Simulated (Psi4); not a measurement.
The aim was a calculation of F$_{5}$Nb (SMILES [F][Nb]([F])([F])([F])[F]), singlet, at a GFN2-xTB geometry (such geometries of metal compounds can be far from the true shape) (all electrons, no relativity) with Psi4 with HF/3-21G.

Input for Psi4:
```
memory 2 GB

molecule mol {
0 1
Nb   -0.00000000   -0.00000000    0.00000000
F     1.47871376   -0.91466783   -0.53025668
F    -0.32988414    0.24659928    1.77052225
F    -0.17232444    0.10021028   -0.18603984
F    -0.92871899   -1.52418406    0.03925001
F     0.92871899    1.52418406   -0.03925001
}

set {
  basis 3-21g
  reference rhf
  scf_type pk
}

energy('scf')
print_variables()
```

Output, abridged:

```
   => Loading Basis Set <=

    Name: 3-21G
    Role: ORBITAL
    Keyword: BASIS

         ---------------------------------------------------------
                                   SCF
               by Justin Turney, Rob Parrish, Andy Simmonett
                          and Daniel G. A. Smith
                              RHF Reference
         ---------------------------------------------------------

  ==> Geometry <==

    Molecular point group: c1
    Full point group: C1

    Geometry (in Angstrom), charge = 0, multiplicity = 1:

       Center              X                  Y                   Z               Mass
    ------------   -----------------  -----------------  -----------------  -----------------
         NB          -0.098734423521     0.057416140824    -0.106592747120    92.906373000000
         F            1.379979336479    -0.857251689176    -0.636849427120    18.998403162730
         F           -0.428618563521     0.304015420824     1.663929502880    18.998403162730
         F           -0.271058863521     0.157626420824    -0.292632587120    18.998403162730
         F           -1.027453413521    -1.466767919176    -0.067342737120    18.998403162730
         F            0.829984566479     1.581600200824    -0.145842757120    18.998403162730

  Running in c1 symmetry.

  Rotational constants: A =      0.13775  B =      0.11290  C =      0.07831 [cm^-1]
  Rotational constants: A =   4129.50461  B =   3384.56504  C =   2347.64840 [MHz]
  Nuclear repulsion = 1333.652385501596882

  Charge       = 0
  Multiplicity = 1
  Electrons    = 86
  Nalpha       = 43
  Nbeta        = 43

  ==> Algorithm <==

  SCF Algorithm Type is PK.
  DIIS enabled.
  MOM disabled.
  Fractional occupation disabled.
  Guess Type is SAD.
  Energy threshold   = 1.00e-06
  Density threshold  = 1.00e-06
  Integral threshold = 1.00e-12

  ==> Primary Basis <==

  Basis Set: 3-21G
    Blend: 3-21G
    Number of shells: 39
    Number of basis functions: 84
    Number of Cartesian functions: 84
    Spherical Harmonics?: false
    Max angular momentum: 2

  ==> Integral Setup <==

  Using in-core PK algorithm.
   Calculation information:
      Number of atoms:                   6
      Number of AO shells:              39
      Number of primitives:             78
      Number of atomic orbitals:        84
      Number of basis functions:        84

      Integral cutoff                 1.00e-12
      Number of threads:                 1

  Performing in-core PK
[...]
   @RHF iter   2: -4082.66986008655704   -1.94914e-01   3.77927e-03 ADIIS/DIIS
   @RHF iter   3: -4082.69305443317307   -2.31943e-02   1.37560e-03 ADIIS/DIIS
   @RHF iter   4: -4082.69916730405066   -6.11287e-03   5.95948e-04 ADIIS/DIIS
   @RHF iter   5: -4082.70066756342885   -1.50026e-03   1.72465e-04 ADIIS/DIIS
   @RHF iter   6: -4082.70111397116261   -4.46408e-04   6.51061e-05 DIIS
   @RHF iter   7: -4082.70120289868646   -8.89275e-05   3.68468e-05 DIIS
   @RHF iter   8: -4082.70122903130186   -2.61326e-05   2.11465e-05 DIIS
   @RHF iter   9: -4082.70124686625650   -1.78350e-05   9.15304e-06 DIIS
   @RHF iter  10: -4082.70125024571553   -3.37946e-06   2.93611e-06 DIIS
   @RHF iter  11: -4082.70125051776586   -2.72050e-07   6.57562e-07 DIIS
  Energy and wave function converged.

  ==> Post-Iterations <==

    Orbital Energies [Eh]
    ---------------------

    Doubly Occupied:

[...]
      43A     -0.461211

    Virtual:

[...]
    Final Occupation by Irrep:
              A
    DOCC [    43 ]
    NA   [    43 ]
    NB   [    43 ]

  @RHF Final Energy: -4082.70125051776586

   => Energetics <=

    Nuclear Repulsion Energy =           1333.6523855015968820
    One-Electron Energy =               -8083.4164394844756316
    Two-Electron Energy =                2667.0628034651131202
    Total Energy =                      -4082.7012505177658568

Computation Completed

Properties will be evaluated at   0.000000,   0.000000,   0.000000 [a0]

Properties computed using the SCF density matrix

 Multipole Moments:

 ------------------------------------------------------------------------------------
     Multipole            Electronic (a.u.)      Nuclear  (a.u.)        Total (a.u.)
 ------------------------------------------------------------------------------------

 L = 1.  Multiply by 2.5417464519 to convert [e a0] to [Debye]
 Dipole X            :         -2.2329567            0.5619785           -1.6709783
 Dipole Y            :          1.2985112           -0.3268023            0.9717089
 Dipole Z            :         -2.4106791            0.6067066           -1.8039725
 Magnitude           :                                                    2.6439938

 ------------------------------------------------------------------------------------

  Variable Map:
  ----------------------------------------------------------------------------
[...]
  Array Variable Map:
  ----------------------------------------------------------------------------
[...]
[...]
```

**Question.** What went wrong, and how is it mended?

**Answer.** Atom 4 was placed far too close to atom 1. The run ends without an error, but with the wrong result: -4082.70125 Eh against -4230.57591 Eh for the correct input (147.87 Eh). Signs: nuclear repulsion 1333.65 Eh in place of 694.80 Eh. Mend: move it back to a bonding distance.
```diff
 0 1
-Nb   -0.00000000   -0.00000000    0.00000000
-F     1.47871376   -0.91466783   -0.53025668
-F    -0.32988414    0.24659928    1.77052225
-F    -0.17232444    0.10021028   -0.18603984
-F    -0.92871899   -1.52418406    0.03925001
-F     0.92871899    1.52418406   -0.03925001
+Nb   -0.000000   -0.000000    0.000000
+F     1.478714   -0.914668   -0.530257
+F    -0.329884    0.246599    1.770522
+F    -1.148830    0.668069   -1.240266
+F    -0.928719   -1.524184    0.039250
+F     0.928719    1.524184   -0.039250
 }
```
